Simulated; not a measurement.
Ideal-gas functions of F$_{2}$HOSV (`[OH][V]([F])([F])=[S]`) at 500 K and 1 bar, from a frequency run at PBE0-D4/def2-TZVP.

Molar mass 138.01 g/mol, point group Cs (symmetry number 1), electronic degeneracy 1, moments of inertia 148.627, 209.649, 211.976 u Å². Harmonic wavenumbers (cm⁻¹, unscaled): 209, 219, 225, 236, 258, 380, 613, 645, 761, 802, 830, 3882.

Use S(trans) = R[1.5 ln M + 2.5 ln T − 1.1517]; rotational temperatures θ = 24.2544 K / I; S(rot) = R[ln(√π/σ · √(T³/θAθBθC)) + 1.5]; for each mode x = 1.438777 ν̃/T, S = R[x/(eˣ − 1) − ln(1 − e⁻ˣ)] and H = RT x/(eˣ − 1); 1 cm⁻¹ = 0.0119627 kJ/mol; R = 8.31446 J/(mol·K).

Question: By hand: the entropy, in J/(mol·K).

Answer: Translation 181.1. Rotation: θ = 0.1632, 0.1157, 0.1144 K, giving 120.3. Vibration, mode by mode: 12.67, 12.29, 12.07, 11.69, 10.98, 7.97, 4.60, 4.27, 3.28, 2.99, 2.81, 0.00, in all 85.6. Electronic 0.0. Sum 387.0 J/(mol·K).

Question: By hand: H − E and G − E in kJ/mol, counted from the electronic energy.

Answer: Zero-point energy ½ × 9060 × 0.0119627 = 54.2; thermal vibration 23.1; translation, rotation and pV give 4 RT = 16.6. H − E = 93.9 kJ/mol, and G − E = 93.9 − 500 × 387.0/1000 = -99.6 kJ/mol.

Vibration gives 22 % of the entropy. The sum counts one conformer and one mirror image; others add a mixing term.

Wall-clock times of runs on this molecule (6 atoms): PBE0-D4/def2-TZVP relaxation, 26 s; PBE0-D4/def2-TZVP vibrational analysis, 55 s. They ran on 4 threads of Arm Neoverse V1. The hosts were shared, and the program was a development build.
